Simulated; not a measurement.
The nuclear charge of neutral dubnium is varied continuously with 105 electrons held in [Rn] 5f14 6d3 7s2. Method: scalar-relativistic Kohn-Sham, PBE, spin-polarised, spherical densities, finite nucleus; open shells are filled with parallel spins first (spin-orbit coupling, left out, can overturn this in heavy ions); Fermi nuclear charge, rms radius 5.96 fm (estimated from 0.836 A^(1/3) + 0.57 fm); computed with a radial shooting solver on a logarithmic mesh with Libxc functionals. By the Hellmann-Feynman theorem dE/dZ = E(electron-nucleus)/Z, the electronic potential at the nucleus (averaged over a nucleus of fixed radius). The scalar-relativistic energy here is not variational (the density holds large components alone), so the two differ by a part that grows with Z.

| Z | E (hartree) | E(electron-nucleus)/Z (hartree) | HOMO | e(HOMO) (eV) | <r> HOMO (bohr) |
|---|---|---|---|---|---|
| 104.8 | -39249.2991 | -975.935 | 6d | -1.971 | 2.643 |
| 104.9 | -39348.6902 | -977.715 | 6d | -2.697 | 2.577 |
| 105 | -39448.2666 | -979.496 | 6d | -3.458 | 2.519 |
| 105.1 | -39548.0284 | -981.280 | 6d | -4.251 | 2.466 |
| 105.2 | -39647.9759 | -983.066 | 6d | -5.074 | 2.418 |
| 105.3 | -39748.1093 | -984.855 | 6d | -5.925 | 2.374 |
| 105.4 | -39848.4290 | -986.646 | 6d | -6.802 | 2.334 |
| 105.5 | -39948.9353 | -988.440 | 6d | -7.705 | 2.296 |
| 105.6 | -40049.6284 | -990.237 | 6d | -8.632 | 2.261 |
| 105.7 | -40150.5087 | -992.037 | 6d | -9.581 | 2.228 |
| 105.8 | -40251.5764 | -993.839 | 6d | -10.553 | 2.197 |
| 105.9 | -40352.8320 | -995.645 | 6d | -11.547 | 2.168 |
| 106 | -40454.2757 | -997.453 | 6d | -12.561 | 2.141 |

The central difference of E at Z = 105 is -996.691 hartree, to compare with the third column; the second derivative is -18.5 hartree.

Cost: 13 timed runs behind this needed 0.38 to 0.41 s of wall time each (median 0.39 s), on one thread (processor not recorded).
